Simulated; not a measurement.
Compare A (`FC1=CCC1(F)F`) with its isomer B (`F/C=C/C(F)=C\F`).

Gas-phase electronic energies from the program, PBE0-D4/def2-TZVP geometries. CCSD(T)/CBS is the MP2 limit (def2-TZVPP, def2-QZVPP) plus CCSD(T) − MP2 in def2-TZVPP, frozen cores. Functionals use def2-TZVPP. B3LYP here is the variant with VWN-RPA as its local correlation; programs differ in this. One conformer a species, not always the lowest.

A:

```xyz
10

F     2.030   -1.296   -0.081
C     0.987   -0.499   -0.099
C     0.747    0.717   -0.573
C    -0.697    0.714   -0.095
C    -0.394   -0.702    0.449
F    -0.493   -0.843    1.788
F    -1.116   -1.702   -0.099
H     1.336    1.452   -1.101
H    -0.942    1.435    0.687
H    -1.458    0.723   -0.877
```

B:

Z-matrix (Å, degrees):
```
C
C 1 1.327
F 1 1.330 2 121.2
H 1 1.083 2 125.7 3 -180.0
C 2 1.437 1 122.5 3 180.0
H 2 1.083 1 120.2 3 -0.0
F 5 1.343 2 116.3 1 0.0
C 5 1.330 2 126.7 1 -180.0
F 8 1.335 5 120.6 2 0.0
H 8 1.081 5 124.4 2 -180.0
```

(1) Which isomer does CCSD(T)/CBS put lower? Give the gap. (Estimate.)

(2) Give E(B) − E(A) in kJ/mol with PBE-D4, HF/def2-TZVPP, r2SCAN-D4, B3LYP-D4, B2PLYP, CCSD/def2-TZVPP, B3LYP. (Estimate.)

(3) Does the order hold for the free energy at 298.15 K (harmonic terms from PBE0-D4)? (Best estimate.)

Largest T1 diagnostic: 0.013.

## Answers

(1) Computed: A, by 15.3 kJ/mol.

(2) The calculation gave: PBE-D4 5.3, HF/def2-TZVPP 5.7, r2SCAN-D4 3.9, B3LYP-D4 -9.5, B2PLYP 0.5, CCSD/def2-TZVPP 16.1, B3LYP -11.9. The order is the other way round with B3LYP-D4, B3LYP.

(3) The program gave: Yes: G(B) − G(A) = +8.5 kJ/mol, for one conformer each.

From PBE to PBE0 (25 % exact exchange), in def2-TZVPP and without D4, E(B) − E(A) moves by +14.0 kJ/mol. In def2-TZVPP, CCSD(T) changes the Hartree–Fock value by +8.7 kJ/mol (the triples alone add −1.7 kJ/mol) and MP2 changes it by +17.2 kJ/mol.

Wall-clock times of runs on species here (10 atoms): PBE-D4/def2-TZVPP single point (2 runs), 2.5 to 2.6 s each; PBE0-D4/def2-TZVPP single point (2 runs), 2.9 to 3 s each; r2SCAN-D4/def2-TZVPP single point (2 runs), 5.5 to 6 s each; PBE0-D4/def2-TZVP relaxation (2 runs), 25 to 26 s each; PBE0-D4/def2-TZVP vibrational analysis (2 runs), 2.9 min each; CCSD(T)/def2-TZVPP single point (2 runs), 5.6 to 6.1 min each. They ran on 4 threads of Arm Neoverse V1. The hosts were shared, so the times are rough. The program was a development build.
